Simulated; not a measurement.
Values are calculated unless marked as measured or tabulated.
Es41+, 58 electrons, occupied as [Kr] 4d10 4f12 (the NIST ground configuration).

Level of theory: Dirac Kohn-Sham, LB94 model potential, spin-unpolarised, spherical densities, finite nucleus; open shells fill j = l - 1/2 first; Fermi nuclear charge, rms radius 5.85 fm (estimated from 0.836 A^(1/3) + 0.57 fm) (a radial shooting solver on a logarithmic mesh with Libxc functionals).

Energy parts (eV):
part                   energy
kinetic            1156842.41
electron-nucleus  -2279223.89
Hartree             236428.51
(The LB94 potential has no energy functional, so no total or exchange-correlation energy is given.)

Orbitals (lengths in bohr, moments of r in powers of bohr):
orbital	occ.	eigenvalue (eV)	<1/r>	small-component weight
1s1/2	2	-140574.4	140.7	1.52e-01
2s1/2	2	-28286.08	36.26	3.63e-02
2p1/2	2	-27462.11	36.37	3.67e-02
2p3/2	4	-21867.21	24.88	3.00e-02
3s1/2	2	-8423.171	13.09	1.27e-02
3p1/2	2	-8034.455	13.04	1.27e-02
3p3/2	4	-6714.130	9.995	1.07e-02
3d3/2	4	-6095.517	9.900	1.06e-02
3d5/2	6	-5838.774	9.336	1.01e-02
4s1/2	2	-3269.877	5.714	4.88e-03
4p1/2	2	-3088.657	5.630	4.81e-03
4p3/2	4	-2716.855	4.581	4.06e-03
4d3/2	4	-2427.834	4.436	3.88e-03
4d5/2	6	-2359.336	4.239	3.71e-03
4f5/2	6	-1985.141	4.043	3.42e-03
4f7/2	6	-1965.099	3.970	3.35e-03

The highest occupied level is 4f7/2 at -1965.1 eV. Summed over all electrons, <r^2> = 3.421 bohr^2, which gives a Langevin (diamagnetic) susceptibility term of -2.71 x 10^-6 cm^3/mol. The electron density at the nucleus is 1.119e+07 e/bohr^3. For comparison, the ionisation energy in NIST's Atomic Spectra Database is 1870 eV (theoretical). In exact Kohn-Sham theory the highest level is minus the ionisation energy, but local and semilocal functionals leave it too shallow, through self-interaction and a potential that decays too fast; potentials with the right tail come closer.

Beside tabulated values, note that spin-unpolarised runs miss the spin-polarisation part of the exchange energy of open shells.

The calculation behind this took 0.15 s of wall time on one thread (processor not recorded).
